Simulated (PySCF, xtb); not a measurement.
Al(H)3(SH2) (AlH5S), SMILES S.[AlH3] (of its parts, which are bonded in the computed structure), neutral, multiplicity 1.

GFN2-xTB (xtb 6.7.1) at its own geometry gives an orbital gap of 4.23 eV and a dipole moment of 2.78 D.

Geometry optimised at PBE0-D3(BJ)/def2-TZVP.

Question: What does PySCF with HF/def2-TZVPD give? (Estimate from the structure and the level; the computed values follow.)

Answer: gap 11.90 eV (levels -10.96 and 0.94 eV), dipole 3.75 D.
